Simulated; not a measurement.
Input:

Input:
```yaml
crystal:
  periodic: [false, false, false]
  atoms:
    - {symbol: Sn, position_ang: [0.25472308, 0.15056357, 0.04465241]}
    - {symbol: O, position_ang: [0.04081424, -1.77867820, -0.07388488]}
    - {symbol: H, position_ang: [0.80209141, -2.37699009, 0.01244254]}
    - {symbol: O, position_ang: [-1.52401348, 0.90197804, -0.18611675]}
    - {symbol: H, position_ang: [-1.67265168, 1.86241301, -0.16504987]}
basis:
  gaussian:
    orbitals: def2-TZVPD
hamiltonian:
  xc: {name: B2PLYP}
total_charge: 1
magnetization: {spin_polarized: true, initial_magnetization: 1}
correlation: {electrons: outside_noble_gas}
```

### Question
What final total energy does it print?

### Answer
-365.37059 Eh (B2PLYP/def2-TZVPD). The basis has 154 functions.
